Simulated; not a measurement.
An input meant for the cluster VSe2 (charge 0, doublet; atoms displaced at random, 0.03 Å in each coordinate).

```yaml
crystal:
  periodic: [false, false, false]
  atoms:
    - {symbol: V, position_ang: [0.293699, 0.517831, 0.592307]}
    - {symbol: Se, position_ang: [1.505966, -0.391364, -1.043740]}
    - {symbol: Se, position_ang: [-1.766684, -0.108064, 0.414619]}
basis:
  gaussian: {orbitals: cc-pVTZ-DK, final_grid: {core_spheres: 5, valence_spheres: 4, degree: 11}}
magnetization: {spin_polarized: true, initial_magnetization: 1}
hamiltonian: {xc: {name: HF}}
correlation: {active_space: {window: {electrons: 3, orbitals: 2}}}
scf: {lower_state_search: full}
output: {forces: true}
```

```sh
$ dft run in.yaml --threads 2 --pin off --events-out ev --progress --plain --max-ram 4352MiB
```

Problem. Predict how the program answers.

Solution. The input was rejected before any iteration.
```
Error: invalid value for `correlation.active_space`: it starts from restricted Hartree–Fock orbitals; set hamiltonian.xc: hf without magnetization.spin_polarized
```

Time and hardware: the run behind this (3 atoms in its input) lasted 0.05 s of wall time on 2 threads of AMD EPYC 7R43. The host was shared with other jobs. The program was a development build.
